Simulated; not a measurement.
Computed with an electronic-structure code on PBE0-D4/def2-TZVP structures; ΔE is electronic, products minus reactants. CCSD(T)/CBS adds triple-zeta CCSD(T) − MP2 to the extrapolated MP2 energy (def2 sets, frozen cores). DFT in def2-TZVPP. B3LYP here is the variant with VWN-RPA as its local correlation; programs differ in this. def2 core potentials past Kr. For Cd outer-core shells are correlated without core-valence functions, which leaves a few kJ/mol of doubt a bond. One conformer a species, not always the lowest.

`C[O][Cd][OH]` + `[F][AlH][NH][SiH3]` → `C[N]([SiH3])[AlH][F]` + `[OH][Cd][OH]`  (substitution at a C–O bond)

**Question.** Is it downhill or uphill in electronic energy at CCSD(T)/CBS, and by how much? (Best estimate.)

**Answer.** The program gave: Downhill: ΔE = -0.20 eV.

**Question.** What do these levels give: PBE-D4, PBE0-D4, B3LYP-D4, ωB97X-V, B2PLYP, PBE, B3LYP, HF/def2-TZVPP, SCS-MP2/def2-TZVPP, CCSD(T)/def2-TZVPP, SCS-MP2/def2-QZVPP, HF/CBS(def2)? (Best estimate.)

**Answer.** The program gave: PBE-D4 -0.17, PBE0-D4 -0.17, B3LYP-D4 -0.14, ωB97X-V -0.15, B2PLYP -0.13, PBE -0.14, B3LYP -0.08, HF/def2-TZVPP -0.01, SCS-MP2/def2-TZVPP -0.17, CCSD(T)/def2-TZVPP -0.17, SCS-MP2/def2-QZVPP -0.20, HF/CBS(def2) -0.02 eV.

Largest T1 diagnostic among the species: 0.017.

The D4 term adds −0.06 eV with B3LYP and −0.03 eV with PBE0; it sums over pairs of atoms, weighted by their polarisabilities, and B3LYP, whose exchange is more repulsive, gets the larger term. In def2-TZVPP, CCSD(T) changes the Hartree–Fock value by −0.16 eV (the triples alone add −0.02 eV) and MP2 changes it by −0.21 eV.

Wall-clock times of runs on species here (5 to 12 atoms): PBE-D4/def2-TZVPP single point (4 runs), 0.5 to 3.2 s each; B3LYP-D4/def2-TZVPP single point (4 runs), 0.7 to 6 s each; PBE0-D4/def2-TZVP relaxation (4 runs), 12 to 36 s each; CCSD(T)/def2-TZVPP single point (4 runs), 11 s to 8.8 min each. They ran on 2 to 4 threads of various AMD EPYC and Arm Neoverse processors. The hosts were shared, and the program was a development build.
